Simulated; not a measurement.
All-electron atom: the iron ion Fe+ in [Ar] 3d6 4s1. Method: non-relativistic Kohn-Sham, TPSS, spin-polarised, spherical densities, point nucleus; open shells are filled with parallel spins first; meta-GGA in the generalised Kohn-Sham scheme; computed with a radial shooting solver on a logarithmic mesh with Libxc functionals.

X-ray form factor f0, the Fourier transform of the density (f0(0) = 25):

sin(theta)/lambda (1/angstrom)  f0 (electrons)
0.05                                    24.552
0.1                                     23.366
0.15                                    21.776
0.2                                     20.054
0.25                                    18.347
0.3                                     16.720
0.4                                     13.816
0.5                                     11.482
0.6                                      9.737
0.8                                      7.622
1                                        6.509
1.25                                     5.549
1.5                                      4.674
2                                        3.148

Time and hardware: the calculation behind this took 0.16 s of wall time on one thread (processor not recorded).
